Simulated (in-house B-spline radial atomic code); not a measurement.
The outermost shell (largest non-relativistic mean radius) with and without relativity; Dirac values are averaged over j. Computed with an all-electron radial atomic-structure program (B-spline basis): non-relativistic Hartree-Fock and Dirac-Hartree-Fock, averages of the configuration (point nuclei without relativity, finite nuclei with it).

For ions that NIST doesn't list, the configuration is carried over from the isoelectronic series.

```csv
ion,configuration,outermost shell,radius non-relativistic (bohr),radius Dirac (bohr),radius change (%),level non-relativistic (eV),level Dirac (eV),spin-orbit splitting (eV)
Cu4+,[Ar] 3d7,3d,0.79592,0.79864,0.34147,-84.269,-83.764,0.36988
Ag4+,[Kr] 4d7,4d,1.1881,1.1958,0.64884,-69.074,-68.264,0.73777
Au4+,[Xe] 4f14 5d7,5d,1.3608,1.3762,1.1288,-63.734,-62.093,1.9912
Rg4+,[Rn] 5f14 6d5 7s2,7s,2.5769,2.1188,-17.78,-41.967,-52.383,-
```

Cost: 8 timed runs behind this took 0.04 to 2.2 s of wall time each (median 0.72 s), on one thread (processor not recorded).
